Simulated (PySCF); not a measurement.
PBE against CAM-B3LYP for molecules with a metal or metalloid centre: HOMO–LUMO gap of the Kohn–Sham levels.

Values in eV, from PySCF. Where two bases are given, the first is that of PBE. CAM-B3LYP is a level with its own limits.

```json
[
 {"system": "In(Me)2(nPr) singlet", "basis": "def2-SVP", "PBE": "3.70", "CAM-B3LYP": "7.59", "PBE − CAM-B3LYP": "-3.89"},
 {"system": "Be(OMe)(SH) singlet", "basis": "def2-TZVP", "PBE": "5.10", "CAM-B3LYP": "8.93", "PBE − CAM-B3LYP": "-3.82"},
 {"system": "Cl[SiH](Cl)CC[SiH](Cl)Cl singlet", "basis": "def2-TZVP", "PBE": "6.37", "CAM-B3LYP": "11.02", "PBE − CAM-B3LYP": "-4.65"},
 {"system": "Si(H)3(SH) singlet", "basis": "def2-TZVP", "PBE": "5.50", "CAM-B3LYP": "9.85", "PBE − CAM-B3LYP": "-4.34"},
 {"system": "Al(Et)3 singlet", "basis": "def2-SVP", "PBE": "4.24", "CAM-B3LYP": "8.57", "PBE − CAM-B3LYP": "-4.33"},
 {"system": "Sn(F)(NH2) singlet", "basis": "def2-TZVP", "PBE": "3.66", "CAM-B3LYP": "7.93", "PBE − CAM-B3LYP": "-4.26"},
 {"system": "Ge(F)(Et)2(Vi) singlet", "basis": "def2-SVP", "PBE": "5.11", "CAM-B3LYP": "9.85", "PBE − CAM-B3LYP": "-4.73"},
 {"system": "Cd(GeH3)2 singlet", "basis": "def2-TZVP", "PBE": "3.88", "CAM-B3LYP": "7.35", "PBE − CAM-B3LYP": "-3.47"},
 {"system": "Ge(H)(F)(OH)2 singlet", "basis": "def2-TZVP", "PBE": "6.75", "CAM-B3LYP": "11.88", "PBE − CAM-B3LYP": "-5.13"},
 {"system": "Sn(GeH3)3(H) singlet", "basis": "def2-TZVP", "PBE": "5.15", "CAM-B3LYP": "9.00", "PBE − CAM-B3LYP": "-3.85"},
 {"system": "[CH3][Al]([CH3])[CH2][CH2][Ge]([Cl])([Cl])[Cl] singlet", "basis": "def2-SVP", "PBE": "4.31", "CAM-B3LYP": "8.52", "PBE − CAM-B3LYP": "-4.22"},
 {"system": "Bi(H)2(OMe) singlet", "basis": "def2-TZVP", "PBE": "3.81", "CAM-B3LYP": "8.44", "PBE − CAM-B3LYP": "-4.63"},
 {"system": "Si(F)2(Cl)(Vi) singlet", "basis": "def2-TZVP", "PBE": "5.36", "CAM-B3LYP": "10.04", "PBE − CAM-B3LYP": "-4.68"},
 {"system": "C[Si](O)(O)N[Si](O)(O)O singlet", "basis": "def2-SVP", "PBE": "6.03", "CAM-B3LYP": "10.82", "PBE − CAM-B3LYP": "-4.80"},
 {"system": "C[SiH](C)NB(O)O singlet", "basis": "def2-SVP", "PBE": "5.94", "CAM-B3LYP": "10.65", "PBE − CAM-B3LYP": "-4.71"},
 {"system": "O[Si](O)(O)[Si](F)(F)F singlet", "basis": "def2-TZVP", "PBE": "6.18", "CAM-B3LYP": "10.96", "PBE − CAM-B3LYP": "-4.78"},
 {"system": "Al(OH)(OEt)2 singlet", "basis": "def2-SVP", "PBE": "5.39", "CAM-B3LYP": "10.15", "PBE − CAM-B3LYP": "-4.76"},
 {"system": "Cl[Si](Cl)(Cl)C[CH2][Ge]([Cl])([Cl])[Cl] singlet", "basis": "def2-TZVP", "PBE": "5.21", "CAM-B3LYP": "9.79", "PBE − CAM-B3LYP": "-4.58"},
 {"system": "Sn(F)2(SH)2 singlet", "basis": "def2-TZVP", "PBE": "3.65", "CAM-B3LYP": "8.18", "PBE − CAM-B3LYP": "-4.53"},
 {"system": "C[Si](C)(C)SB(O)O singlet", "basis": "def2-SVP", "PBE": "6.13", "CAM-B3LYP": "10.51", "PBE − CAM-B3LYP": "-4.38"},
 {"system": "Sn(Vi)2(OMe)2 singlet", "basis": "def2-SVP", "PBE": "3.71", "CAM-B3LYP": "8.75", "PBE − CAM-B3LYP": "-5.04"},
 {"system": "Ga2(mu-NH2)2(Cl)4 singlet", "basis": "def2-TZVP", "PBE": "5.64", "CAM-B3LYP": "10.27", "PBE − CAM-B3LYP": "-4.63"},
 {"system": "Si(GeH3)2(OMe)2 singlet", "basis": "def2-SVP", "PBE": "4.98", "CAM-B3LYP": "9.33", "PBE − CAM-B3LYP": "-4.36"},
 {"system": "Ga(OH)2(tBu) singlet", "basis": "def2-SVP", "PBE": "4.86", "CAM-B3LYP": "9.20", "PBE − CAM-B3LYP": "-4.34"}
]
```

The mean difference from CAM-B3LYP is -4.45 eV (median -4.55) and the mean absolute one 4.45 eV (median 4.55); PBE lies above in 0 and below in 24 of 24 cases. It is closest for Cd(GeH3)2 singlet (-3.47), Be(OMe)(SH) singlet (-3.82), Sn(GeH3)3(H) singlet (-3.85) and furthest off for Ge(H)(F)(OH)2 singlet (-5.13), Sn(Vi)2(OMe)2 singlet (-5.04), C[Si](O)(O)N[Si](O)(O)O singlet (-4.80).
